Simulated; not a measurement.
Relaxation of a periodic cell of 20 atoms, B9HN9Cl (surface hBN monolayer, adsorbate HCl), to a largest force component of 0.03 eV/Å in at most 60 steps.

All numbers below come from an electronic-structure code, DFT PBE, scalar-relativistic, plane waves, PAW. Settings: cutoff 420 eV, k mesh 2x2x1, gaussian smearing 0.02 eV, no spin polarisation.

```xyz
20
Lattice="7.5300 0.0000 0.0000 -3.7650 6.5212 0.0000 0.0000 0.0000 13.0000" Properties=species:S:1:pos:R:3:forces:R:3
B 0.000 0.000 1.000 0.20 0.04 -0.14
N 1.255 0.725 1.000 -0.12 -0.32 -0.82
B -1.255 2.174 1.000 0.04 0.06 -0.06
N 0.000 2.898 1.000 -0.08 0.03 -0.12
B -2.510 4.347 1.000 0.00 0.04 0.00
N -1.255 5.072 1.000 0.01 -0.02 0.02
B 2.510 0.000 1.000 -0.15 0.01 -0.12
N 3.765 0.725 1.000 0.02 0.00 0.04
B 1.255 2.174 1.000 -0.04 -0.02 -0.09
N 2.510 2.898 1.000 0.15 0.10 -0.31
B 0.000 4.347 1.000 -0.02 -0.03 -0.01
N 1.255 5.072 1.000 0.00 0.03 0.01
B 5.020 0.000 1.000 -0.02 -0.04 0.00
N 6.275 0.725 1.000 -0.03 0.01 0.08
B 3.765 2.174 1.000 -0.05 0.06 -0.09
N 5.020 2.898 1.000 0.01 -0.02 0.03
B 2.510 4.347 1.000 0.02 -0.06 -0.03
N 3.765 5.072 1.000 -0.01 -0.02 0.04
Cl 1.635 1.712 3.600 0.27 0.23 1.44
H 0.452 1.513 4.050 -0.22 -0.08 0.14
```

Question: Where does it end, and by what steps?

Answer: The forces met the threshold. The force dipped under the threshold on the way, but the program's further checks kept it going. Limits of this set-up: slab without dipole correction, no dispersion correction for a molecule that may bind weakly. After 20 steps the energy has fallen by 0.516 eV; Cl19 moved furthest, 1.38 Å.

```json
{"step": "0", "energy less start (eV)": "0.0000", "largest force component (eV/Å)": "1.436", "accepted": "yes"}
{"step": "1", "energy less start (eV)": "-0.2603", "largest force component (eV/Å)": "0.818", "accepted": "yes"}
{"step": "2", "energy less start (eV)": "-0.3739", "largest force component (eV/Å)": "0.756", "accepted": "yes"}
{"step": "3", "energy less start (eV)": "-0.4478", "largest force component (eV/Å)": "0.346", "accepted": "yes"}
{"step": "4", "energy less start (eV)": "-0.4852", "largest force component (eV/Å)": "0.218", "accepted": "yes"}
{"step": "5", "energy less start (eV)": "-0.5032", "largest force component (eV/Å)": "0.080", "accepted": "yes"}
{"step": "6", "energy less start (eV)": "-0.5104", "largest force component (eV/Å)": "0.034", "accepted": "yes"}
{"step": "7", "energy less start (eV)": "-0.5039", "largest force component (eV/Å)": "0.567", "accepted": "no"}
{"step": "8", "energy less start (eV)": "-0.5122", "largest force component (eV/Å)": "0.030", "accepted": "yes"}
{"step": "9", "energy less start (eV)": "-0.5118", "largest force component (eV/Å)": "0.223", "accepted": "no"}
{"step": "10", "energy less start (eV)": "-0.5127", "largest force component (eV/Å)": "0.053", "accepted": "yes"}
{"step": "11", "energy less start (eV)": "-0.5131", "largest force component (eV/Å)": "0.071", "accepted": "yes"}
{"step": "12", "energy less start (eV)": "-0.5135", "largest force component (eV/Å)": "0.025", "accepted": "yes"}
{"step": "13", "energy less start (eV)": "-0.5135", "largest force component (eV/Å)": "0.025", "accepted": "yes"}
{"step": "14", "energy less start (eV)": "-0.5129", "largest force component (eV/Å)": "0.198", "accepted": "no"}
{"step": "15", "energy less start (eV)": "-0.5139", "largest force component (eV/Å)": "0.023", "accepted": "yes"}
{"step": "16", "energy less start (eV)": "-0.5141", "largest force component (eV/Å)": "0.064", "accepted": "yes"}
{"step": "17", "energy less start (eV)": "-0.5144", "largest force component (eV/Å)": "0.097", "accepted": "yes"}
{"step": "18", "energy less start (eV)": "-0.5150", "largest force component (eV/Å)": "0.050", "accepted": "yes"}
{"step": "19", "energy less start (eV)": "-0.5147", "largest force component (eV/Å)": "0.315", "accepted": "no"}
{"step": "20", "energy less start (eV)": "-0.5160", "largest force component (eV/Å)": "0.015", "accepted": "yes"}
```

```xyz
20
Lattice="7.5300 0.0000 0.0000 -3.7650 6.5212 0.0000 0.0000 0.0000 13.0000" Properties=species:S:1:pos:R:3
B 0.002 -0.004 0.934
N 1.257 0.722 0.946
B -1.253 2.171 0.932
N 0.003 2.895 0.936
B -2.507 4.344 0.931
N -1.252 5.069 0.934
B 2.514 -0.004 0.937
N 3.767 0.721 0.932
B 1.259 2.172 0.931
N 2.513 2.895 0.924
B 0.003 4.345 0.934
N 1.258 5.069 0.931
B 5.022 -0.004 0.933
N 6.278 0.721 0.937
B 3.767 2.170 0.929
N 5.022 2.895 0.929
B 2.512 4.344 0.928
N 3.768 5.069 0.930
Cl 1.364 1.805 4.953
H 0.677 1.477 3.911
```

Run time: 100 s on 1 thread of Intel(R) Xeon(R) Platinum 8488C (Sapphire Rapids) (shared host), peak memory 0.79 GiB.
